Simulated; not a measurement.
A set of 12 reactions (group exchange), with CCSD(T)/CBS values in kJ/mol:

```
                                                                         reaction      ΔE
`C=C[SiH](O)Cl` + `O[C@@H](F)[Si@H](O)F` → `C=C[Si@@H](O)[Si@@H](O)F` + `OC(F)Cl`   154.2
         `CO[SiH](F)O[SiH3]` + `CO[SiH2]Cl` → `CO[SiH]([SiH3])Cl` + `CO[SiH](O)F`   107.5
                                  `CO[SiH](F)OC` + `C#N` → `CO[SiH](C#N)OC` + H–F   119.4
                  `N[SiH2]C[SeH]` + `[OH][SnH3]` → `[OH][SnH2][SeH]` + `C[SiH2]N`  -133.8
                          `CS[SiH](C)S` + `C=CC(C)C` → `C=CC(C)CC` + `C[SiH](S)S`   -12.5
              `C[SiH](F)[SiH2]S` + `CN=C(O)O` → `O[SiH](F)[SiH2]S` + `C/N=C(\C)O`  -116.9
                                 `[NH2][GeH2][F]` + `BF` → `F[BH][GeH2][F]` + NH₃    43.0
                              `[SiH3]C[AsH][SiH3]` + BH₃ → `B[AsH]C[SiH3]` + SiH₄    -6.4
                 `[SiH3][S][AlH][SH]` + `N[SiH3]` → `N[SiH2][AlH][S][SiH3]` + H₂S   117.6
                            `O[CH]([SiH3])[SnH3]` + CH₄ → `C[CH](O)[SnH3]` + SiH₄    29.6
                `C#[C][GeH]([CH3])[CH3]` + BH₃ → `[BH2][GeH]([CH3])[CH3]` + `C#C`    36.9
                          `[NH2][GaH][SiH2]O` + SiH₄ → `O[SiH2][GaH][SiH3]` + NH₃    40.1
```

Computed with an electronic-structure code on PBE0-D4/def2-TZVP structures; ΔE is electronic, products minus reactants. CCSD(T)/CBS adds triple-zeta CCSD(T) − MP2 to the extrapolated MP2 energy (def2 sets, frozen cores). This one scheme is used for every species. Functionals use def2-TZVPP. B3LYP here is the variant with VWN-RPA as its local correlation; programs differ in this. def2 core potentials past Kr. For As, Ga, Ge, Se, Sn outer-core shells are correlated without core-valence functions, which leaves a few kJ/mol of doubt a bond. Scalar relativity is left out up to krypton. One conformer a species, not always the lowest. Close contacts that the SMILES don't draw, and that count in the energies: H···Al 2.00 Å in `N[SiH2][AlH][S][SiH3]`.

Give the mean, mean absolute and largest difference (level minus CCSD(T)/CBS, kJ/mol) for: PBE-D4, PBE0-D4, B3LYP-D4, ωB97X-V, ωB97M-V, B2PLYP, PBE, B3LYP, MP2/def2-TZVPP, SCS-MP2/def2-TZVPP, CCSD/def2-TZVPP, HF/def2-QZVPP, MP2/def2-QZVPP, SCS-MP2/def2-QZVPP. (Best estimate.)

The calculation gave: 
```json
{"level": "PBE-D4", "mean": "-8.0", "mean absolute": "12.7", "largest": "-28.7"}
{"level": "PBE0-D4", "mean": "-5.2", "mean absolute": "8.8", "largest": "-18.9"}
{"level": "B3LYP-D4", "mean": "0.2", "mean absolute": "3.0", "largest": "-7.7"}
{"level": "ωB97X-V", "mean": "0.6", "mean absolute": "3.6", "largest": "10.4"}
{"level": "ωB97M-V", "mean": "1.8", "mean absolute": "2.4", "largest": "7.4"}
{"level": "B2PLYP", "mean": "2.5", "mean absolute": "3.2", "largest": "8.6"}
{"level": "PBE", "mean": "-7.9", "mean absolute": "11.5", "largest": "-27.8"}
{"level": "B3LYP", "mean": "0.4", "mean absolute": "3.7", "largest": "8.7"}
{"level": "MP2/def2-TZVPP", "mean": "4.3", "mean absolute": "5.3", "largest": "13.9"}
{"level": "SCS-MP2/def2-TZVPP", "mean": "5.5", "mean absolute": "6.7", "largest": "14.6"}
{"level": "CCSD/def2-TZVPP", "mean": "1.9", "mean absolute": "3.7", "largest": "9.3"}
{"level": "HF/def2-QZVPP", "mean": "10.0", "mean absolute": "13.8", "largest": "32.3"}
{"level": "MP2/def2-QZVPP", "mean": "3.9", "mean absolute": "4.8", "largest": "10.6"}
{"level": "SCS-MP2/def2-QZVPP", "mean": "5.2", "mean absolute": "6.1", "largest": "13.2"}
```

The largest T1 diagnostic in the set is 0.014, for `C#N` (customary mark 0.02).

CCSD(T)/CBS is a level of theory with its own doubt, and the functionals carry their triple-zeta basis error, so these figures describe this set and don't rank the functionals.

Wall times of runs on species here (2 to 18 atoms): PBE-D4/def2-TZVPP single point (44 runs), 0.2 to 17 s each on 2 to 4 threads, plus one NVIDIA H100 GPU for 6 of the runs; B3LYP-D4/def2-TZVPP single point (44 runs), 0.25 to 13 s each on 2 to 4 threads, plus one NVIDIA H100 GPU for 6 of the runs; wB97X-V/def2-TZVPP single point (44 runs), 0.4 to 17 s each on 2 to 4 threads, plus one NVIDIA H100 GPU for 6 of the runs; wB97M-V/def2-TZVPP single point (44 runs), 0.55 to 26 s each on 2 to 4 threads, plus one NVIDIA H100 GPU for 6 of the runs; PBE0-D4/def2-TZVP relaxation (44 runs), 0.6 s to 3.7 min each on 2 to 4 threads, plus one NVIDIA H100 GPU for 6 of the runs; CCSD(T)/def2-TZVPP single point (44 runs), 0.25 s to 17 min each on 2 to 4 threads, plus one NVIDIA H100 GPU for 7 of the runs. They ran on various AMD EPYC, Arm Neoverse and Intel Xeon processors (where recorded). Some hosts and some GPUs were shared with other jobs. The program was a development build.
